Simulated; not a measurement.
Reactions of `FB[O][GeH3]`.

Gas-phase electronic energies from the program, PBE0-D4/def2-TZVP geometries. CCSD(T)/CBS is the MP2 limit (def2-TZVPP, def2-QZVPP) plus CCSD(T) − MP2 in def2-TZVPP, frozen cores. This one scheme is used for every species. Elements past krypton have def2 core potentials. For Ge, Te outer-core shells are correlated without core-valence functions, which leaves a few kJ/mol of doubt a bond. Scalar relativity is left out up to krypton. One conformer a species, not always the lowest.

Order these by ΔE at CCSD(T)/CBS, lowest first. (Estimate.)
A. `FB[O][GeH3]` + `BB(C)F` → `BB(F)BF` + `C[O][GeH3]`
B. `FB[O][GeH3]` + `C[Te][SiH2]O` → `C[Te][GeH3]` + `O[SiH2]OBF`
C. `FB[O][GeH3]` + H₂ → `B[O][GeH3]` + H–F
D. `FB[O][GeH3]` + CH₃SH → `C[S][GeH3]` + `OBF`
E. `FB[O][GeH3]` + `B[N](C)[GeH3]` → `C[N]([GeH3])BF` + `B[O][GeH3]`
F. `FB[O][GeH3]` + `BO` → `BOBF` + `[OH][GeH3]`
G. `FB[O][GeH3]` + `C[SiH2]N` → `C[SiH2][NH][GeH3]` + `OBF`
H. `FB[O][GeH3]` → `OBF` + `[GeH2]`

B (-88.9 kJ/mol), D (-19.8 kJ/mol), G (+13.0 kJ/mol), E (+22.8 kJ/mol), F (+34.5 kJ/mol), C (+133.5 kJ/mol), H (+193.5 kJ/mol), A (+305.9 kJ/mol).

Largest T1 diagnostic: 0.014, for `BB(F)BF`.

Wall-clock times of runs on species here: PBE0-D4/def2-TZVP vibrational analysis (20 runs), 0.15 s to 2.9 min each. They ran on 2 to 4 threads of various AMD EPYC, Arm Neoverse and Intel Xeon processors (where recorded), plus one NVIDIA H100 GPU for one of the runs. Some shared hosts and GPUs; development build.
